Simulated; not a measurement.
One composition, many first guesses: CH2F2Si. Multiplicity 1 throughout.

Calculation: PBE0/def2-TZVP, restricted.

```
           start                                                                                                first stationary point  final structure  point group  ΔE (kcal/mol)
-  -------------  --------------------------------------------------------------------------------------------------------------------  ---------------  -----------  -------------
A     C=[Si](F)F                                                                                                               minimum       same bonds          C2v            0.0
B     FC(F)[SiH]                                                                                                               minimum       same bonds           C1           96.2
C        FC[Si]F                                                                                                               minimum       same bonds           Cs           42.4
D  [CH][SiH](F)F                                                                                                               minimum       C=[Si](F)F          C2v            0.0
E    F[C][SiH2]F                                                                                                               minimum       same bonds           Cs           99.6
F    F/C=[SiH]/F                                                                                                               minimum       same bonds           Cs           58.1
G   FC(F)=[SiH2]  first-order saddle (C2v; mode on H; against the end: another conformation, F–C–Si–H torsions 0/180° against 28/166°)       same bonds           Cs           93.6
```

A symmetric start tends to keep its symmetry and may stop on a saddle point; such points were followed down their imaginary modes. ΔE is the electronic energy of the final structure above the lowest one found. Bonds are judged by distance (1.2 times the sum of covalent radii, 1.32 for bridging hydrogen, 1.5 where pieces are held stiffly; atoms across a flat four-ring of two O, N, S or halogen bridges, and doubly bridged s-block atoms, are not joined). A few starts can't show that the lowest structure is among them. Each isomer stands in the conformation that its start led to.
E: The multiplicity was held at 1; other spin states were not compared, and one may lie lower.
